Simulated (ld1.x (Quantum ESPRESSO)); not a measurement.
# PBE PAW dataset for selenium, non-relativistic all-electron reference.

- Element: Se (Z = 34)
- Generator: ld1.x (Quantum ESPRESSO) 7.5
- Type: PAW
- Functional: PBE
- Relativity: non-relativistic
- Frozen core: [Ar] 3d10
- Valence charge: 6
- Reference configuration: 4s2 4p3.75 (charge +0.25)
- Partial waves: 4s (bound): rcut 1.55, rcutus 1.90 bohr; 4s channel at -0.85 Ry: rcut 1.55, rcutus 1.90 bohr; 4p (bound): rcut 1.60, rcutus 1.95 bohr; 4p channel at -0.2 Ry: rcut 1.60, rcutus 1.95 bohr; 4d channel at -0.15 Ry: rcut 1.95, rcutus 2.35 bohr
- Local potential: all-electron potential smoothed inside 1.45 bohr (lloc = -1)
- Core correction: Bessel-smoothed model core inside 1.60 bohr
- Augmentation charge: BESSEL, radius 1.45 bohr

All-electron outer shells of the reference configuration (PBE, non-relativistic, ld1.x):

| shell | level (eV) | outermost node (bohr) | outermost maximum (bohr) |
| --- | --- | --- | --- |
| 4s | -18.96 | 0.71 | 1.53 |
| 4p | -8.64 | 0.74 | 1.80 |

(1) Is a potential produced?

Results:

(1) No. ld1.x (Quantum ESPRESSO) 7.5 stopped with "new_paw_hamiltonian: negative rho": the spherical valence density built from the smooth waves and the augmentation charge turned negative at some radius.

Time and hardware: the calculation behind this lasted 0.13 s of wall time on one thread (processor not recorded).
